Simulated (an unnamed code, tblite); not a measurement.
Cost and result up the ladder for Mo(CNH)(CO)5 (C6HMoNO5) (14 atoms). Total charge 0; singlet. Geometry: PBE-D4/def2-SVP.

```xyz
14

Mo    0.256    0.193   -0.034
C    -1.409   -1.061    0.185
N    -2.351   -1.770    0.309
H    -3.152   -2.374    0.415
C     1.879    1.415   -0.247
O     2.801    2.109   -0.368
C    -0.587    1.527    1.278
O    -1.063    2.280    2.019
C     1.085   -1.151   -1.344
O     1.554   -1.911   -2.084
C    -0.675    1.142   -1.597
O    -1.202    1.678   -2.480
C     1.173   -0.767    1.531
O     1.690   -1.310    2.415
```

The unnamed code on 2 threads of AMD EPYC 7R13 on a shared host and a share (18 GiB) of an NVIDIA H100 80GB HBM3; xTB runs through tblite. Times are rough, summed over both states, and most runs start from the orbitals of an earlier one. r2SCAN0-D4/def2-TZVP serves as the yardstick here, not as an exact answer. The other state is a doublet.

In the def2 sets Mo takes a core potential; there is no spin–orbit coupling. The xTB rows come from tblite. HSE06 is defined as in plane-wave codes, on full-range PBE exchange. Single mean-field runs in def2-TZVP are fitted with def2-universal-jkfit.

Raw xTB energies of ions are shifted by several eV.

```json
{"level": "GFN1-xTB", "functions": "59"}
{"level": "GFN2-xTB", "functions": "58"}
{"level": "r2SCAN0-D4/def2-TZVP", "functions": "418", "wall time": "15 s"}
{"level": "HSE06-D4/def2-TZVP", "functions": "418", "wall time": "17 s"}
{"level": "BLYP-D4/def2-TZVP", "functions": "418", "wall time": "19 s"}
{"level": "r2SCAN-D4/def2-TZVP", "functions": "418", "wall time": "20 s"}
{"level": "PBE-D4/def2-TZVP (with forces)", "functions": "418", "wall time": "21 s"}
{"level": "PBE0-D4/def2-TZVP (with forces)", "functions": "418", "wall time": "26 s"}
```

Problem. Estimate what each level gives for the vertical IE (eV).

Solution. 
```json
{"level": "GFN1-xTB", "vertical IE (eV)": "14.27", "difference from r2SCAN0-D4/def2-TZVP (eV)": "6.01"}
{"level": "GFN2-xTB", "vertical IE (eV)": "12.69", "difference from r2SCAN0-D4/def2-TZVP (eV)": "4.43"}
{"level": "r2SCAN0-D4/def2-TZVP", "vertical IE (eV)": "8.26", "difference from r2SCAN0-D4/def2-TZVP (eV)": "0.00"}
{"level": "HSE06-D4/def2-TZVP", "vertical IE (eV)": "8.27", "difference from r2SCAN0-D4/def2-TZVP (eV)": "0.01"}
{"level": "BLYP-D4/def2-TZVP", "vertical IE (eV)": "8.22", "difference from r2SCAN0-D4/def2-TZVP (eV)": "-0.04"}
{"level": "r2SCAN-D4/def2-TZVP", "vertical IE (eV)": "8.35", "difference from r2SCAN0-D4/def2-TZVP (eV)": "0.09"}
{"level": "PBE-D4/def2-TZVP (with forces)", "vertical IE (eV)": "8.35", "difference from r2SCAN0-D4/def2-TZVP (eV)": "0.09"}
{"level": "PBE0-D4/def2-TZVP (with forces)", "vertical IE (eV)": "8.26", "difference from r2SCAN0-D4/def2-TZVP (eV)": "0.00"}
```
